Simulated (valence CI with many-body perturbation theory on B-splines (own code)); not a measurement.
Ra⁷³⁺: key properties

Method: valence CI with perturbative core correlation (CI+MBPT): five valence electrons over a frozen Dirac-Fock core [Ne], radial functions for each j: 9 s, 9 p, 8 d, 6 f, 3 g, 1 h, with the one-electron correlation potential Σ1, the two-electron term Σ2, the three-electron term Σ3, Breit, model QED; selected CI, second order for the rest (own B-spline code, finite nucleus).

No measured spectrum was set against this ion. As an estimate, large intervals hold to a few tenths of a per cent, small ones and those within an open d or f shell to about a per cent. Among the levels kept, up to 620 cm⁻¹ of a level comes from second order outside the variational space, and about a tenth of that is noise between levels of different J, which matters for small intervals.

Levels are named by their leading jj configuration (3d3/2^4 stands for four electrons in 3d with j = 3/2), which in mixed levels can hold well under half, so a name can repeat and another be missing.

Rates and lifetimes use the calculated energies. Strong lines usually hold to 10 to 20 %, long lifetimes can be off by a factor of two.

Task: What is the ground level?

Result: (3s^2 3p1/2^2 3p3/2) J=3/2, composition 49 % 3s2 3p3 2P° + 27 % 3s2 3p3 2D° + 24 % 3s2 3p3 4S°, g = 1.324.

Task: Where does the other parity begin?

Result: At (3s^2 3p1/2^2 3d3/2) J=3/2, 287.5 eV.

Task: How well does LS coupling describe the low levels?

Result: Among the lowest 20 levels the leading LS term, summed over configurations, holds 54 % on average. For single configurations the figures are 51 % in LS and 93 % in jj coupling. Terms mix most in the J = 3/2 level at 1100.3 eV, where the leading one holds 28 %.

Task: Name the longest-lived excited levels whose lifetime is computed, and their main decay.

Result: (3s^2 3p1/2 3p3/2 3d5/2) J=9/2 at 1291.1 eV lives 6.96 ns, mostly by E2 to (3s^2 3p1/2^2 3d5/2) J=5/2.

Task: Among levels below 1663.6 eV, which E1 lines absorb most strongly from the ground level?

Result: to (3s^2 3p1/2 3p3/2 3d3/2) J=3/2 at 1.063 nm, f = 0.484; to (3s^2 3p1/2 3p3/2 3d3/2) J=5/2 at 1.080 nm, f = 0.353; to (3s^2 3p1/2 3p3/2 3d3/2) J=1/2 at 1.066 nm, f = 0.164.

The run behind this needed 5.6 min on one thread of AMD EPYC 7R43 (Zen 3). The host was shared with other jobs.
